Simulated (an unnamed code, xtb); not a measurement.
CH7ClSiSn: 4 structures ranked

4 gas-phase structures of CH7ClSiSn, found in a search over its isomers (lower ones may exist). Each was relaxed with GFN2-xTB; where two conformers were screened, the lower at r2SCAN-D4/def2-SVP is listed:

A. `[CH3][SnH2][SiH2]Cl`, a singlet
B. `C[Si@H](Cl)[SnH3]`, a singlet
C. `[CH3][Sn@H]([SiH3])[Cl]`, a singlet
D. `C[SiH2][SnH2][Cl]`, a singlet

Task: Make a reasoned guess at their ranking by r2SCAN-D4/def2-SVP single-point energy.

Result: Calculated order at r2SCAN-D4/def2-SVP: D (0.0), B (2.9), C (3.5), A (9.8) kcal/mol. Less than 1 kcal/mol parts B and C, so the order within that pair means little.

Energies above the lowest of each column, in kcal/mol; the last columns are at PBE0-D3(BJ)/def2-SVP geometries (a dash: not run or not comparable):

```json
{"structure": "D", "GFN2-xTB": "0.0", "HF/STO-3G": "1.0", "r2SCAN-D4/def2-SVP": "0.0", "PBE0-D3(BJ)/def2-SVP": "0.0", "CCSD(T)/def2-SVP + ΔMP2/def2-TZVPP": "1.0"}
{"structure": "B", "GFN2-xTB": "1.2", "HF/STO-3G": "11.1", "r2SCAN-D4/def2-SVP": "2.9", "PBE0-D3(BJ)/def2-SVP": "0.5", "CCSD(T)/def2-SVP + ΔMP2/def2-TZVPP": "0.0"}
{"structure": "C", "GFN2-xTB": "4.2", "HF/STO-3G": "0.0", "r2SCAN-D4/def2-SVP": "3.5", "PBE0-D3(BJ)/def2-SVP": "3.9", "CCSD(T)/def2-SVP + ΔMP2/def2-TZVPP": "2.2"}
{"structure": "A", "GFN2-xTB": "5.3", "HF/STO-3G": "13.4", "r2SCAN-D4/def2-SVP": "9.8", "PBE0-D3(BJ)/def2-SVP": "7.5", "CCSD(T)/def2-SVP + ΔMP2/def2-TZVPP": "–"}
```

CCSD(T)/def2-SVP + ΔMP2/def2-TZVPP puts B lowest of those it was run on, with D within 1 kcal/mol; HF/STO-3G picks C. CCSD(T)/def2-SVP + ΔMP2/def2-TZVPP orders those it was run on as B (0.0), D (1.0), C (2.2) kcal/mol. Less than 1 kcal/mol parts B and D, so the order within that pair means little. Flexible structures stand in one conformer each, not always the lowest. Frequencies (PBE0-D3(BJ)/def2-SVP) were run for B, C, D alone. Atoms past krypton carry core potentials in the def2 sets, without spin–orbit terms. ΔMP2 is the change of the MP2 energy from the smaller to the larger basis.

Over these structures GFN2-xTB departs from r2SCAN-D4/def2-SVP by 1.7 kcal/mol on average once a common shift is removed. The r2SCAN-D4/def2-SVP energy: about 1.1 s on a shared host. (unnamed code, xtb 6.7.1.)

Hardware for the timed runs behind this: 2 threads of Intel Xeon 6975P-C (Granite Rapids). The machines were shared, and the unnamed code was a development build.
